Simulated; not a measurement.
Isomers of C$_{2}$H$_{7}$GeNSi, relaxed with PBE0-D4/def2-TZVP; electronic energies, one conformer each and not always the lowest. Functionals use def2-TZVPP; CBS adds triple-zeta CCSD(T) − MP2 to the MP2 limit of def2-TZVPP and def2-QZVPP.

Outer-core shells of Ge are correlated without core-valence functions. Scalar relativity is left out up to krypton. Spin–orbit coupling is left out.

Task: Order them by energy at frozen-core CCSD(T)/CBS, lowest first. (An estimate is asked.)
A. `[SiH3]/N=[C]1/[CH2][GeH2]1`
B. `[SiH3]N=C=[CH][GeH3]`
C. `C[SiH]([GeH3])C#N`
D. `[GeH3][NH]C1=C[SiH2]1`

Result: C (0.0 kcal/mol), B (27.6 kcal/mol), D (47.4 kcal/mol), A (50.8 kcal/mol).

Task: How do PBE0-D4, MP2/CBS(def2), HF/CBS(def2), r2SCAN-D4 place them (kcal/mol, against `C[SiH]([GeH3])C#N`)? (Best estimate.)

Result: the program gave:
```csv
isomer,PBE0-D4,MP2/CBS(def2),HF/CBS(def2),r2SCAN-D4
`[SiH3]N=C=[CH][GeH3]`,23.3,27.1,22.7,21.8
`[SiH3]/N=[C]1/[CH2][GeH2]1`,46.9,50.4,59.7,46.9
`[GeH3][NH]C1=C[SiH2]1`,41.2,46.2,51.0,43.0
```

Wall-clock times of runs on species here (12 atoms): PBE0-D4/def2-TZVPP single point (4 runs), 2.7 to 6 s each; CCSD(T)/def2-TZVPP single point (4 runs), 96 s to 6.9 min each. They ran on 4 threads of various Arm Neoverse and Intel Xeon processors. The hosts were shared with other jobs. The program was a development build.
